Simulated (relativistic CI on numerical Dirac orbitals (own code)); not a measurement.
**Lv¹⁹⁺: q coefficients and field-shift factors**

These numbers are calculated, not measured: Dirac-Coulomb-Breit CI, KLI orbitals optimised for each configuration, derivatives by finite differences, unscaled Slater integrals, QED left out (own radial code, finite nucleus).

Configuration list (outside the closed core [Xe] 4f14): 5d10 5f11 6s2 6p6, 5d10 5f13 6p6, 5d10 5f12 6s 6p6, 5d10 5f13 6s2 6p4, 5d10 5f12 6s2 6p5, 5d10 5f13 6s 6p5, 5d9 5f12 6s2 6p6, 5d10 5f12 6s 6p5 7s. Levels of other configurations are missing.

With x = (α/α₀)² − 1 an excitation energy changes as ω = ω₀ + qx; K = 2q/ω₀ is the relative enhancement. Terms are leading LS components, so labels can repeat. The field-shift factor is F = δν/δ⟨r²⟩ for the transition from the lowest level.

Lowest level 5d10 5f13 6s2 6p4 2G°_9/2.

```
                     Level  ω₀ (cm⁻¹)  q (cm⁻¹)       K  F (GHz/fm²)
5d10 5f13 6s2 6p4 4G°_11/2        778      1642    4.22           -4
 5d10 5f13 6s2 6p4 2F°_7/2       5471      4352    1.59        -5.89
 5d10 5f13 6s2 6p4 2D°_3/2       6258      4484    1.43        -7.14
 5d10 5f13 6s2 6p4 2D°_5/2      13437      5229   0.778        -3.63
 5d10 5f13 6s2 6p4 2F°_7/2      43900      7495   0.341        -28.2
 5d10 5f13 6s2 6p4 2F°_5/2      68939     60400    1.75         50.8
 5d10 5f13 6s2 6p4 4D°_3/2      74858     61750    1.65         51.7
 5d10 5f13 6s2 6p4 4D°_1/2      77045     63860    1.66         47.3
 5d10 5f13 6s2 6p4 2G°_9/2      78934     61710    1.56         53.2
 5d10 5f13 6s2 6p4 2G°_7/2      81024     60160    1.49         52.9
 5d10 5f13 6s2 6p4 2F°_5/2     118157     66180    1.12         25.5
5d10 5f12 6s2 6p5 4H°_13/2     575082   -336100   -1.17          364
5d10 5f12 6s2 6p5 4G°_11/2     578050   -328700   -1.14          352
5d10 5f12 6s2 6p5 4I°_15/2     579585   -338100   -1.17          367
 5d10 5f12 6s2 6p5 2G°_9/2     580567   -326300   -1.12          340
5d10 5f12 6s2 6p5 4G°_11/2     585330   -323200    -1.1          332
 5d10 5f12 6s2 6p5 2D°_5/2     586449   -322200    -1.1          332
 5d10 5f12 6s2 6p5 2F°_7/2     590399   -279400  -0.946          240
 5d10 5f12 6s2 6p5 2P°_1/2     602300   -333000   -1.11          360
 5d10 5f12 6s2 6p5 2G°_9/2     602501   -245300  -0.814          170
 5d10 5f12 6s2 6p5 2F°_7/2     610387   -279900  -0.917          248
 5d10 5f12 6s2 6p5 2P°_3/2     611904   -311400   -1.02          319
 5d10 5f12 6s2 6p5 2D°_5/2     620106   -139500   -0.45        -24.9
```

At this charge transitions that keep the count of f electrons are usually good to a few per cent. Levels that differ in their count of f electrons can be misplaced by several ten thousand cm⁻¹, since the correlation energy of f electrons is missing or only estimated; rates across such gaps can be off by orders of magnitude.
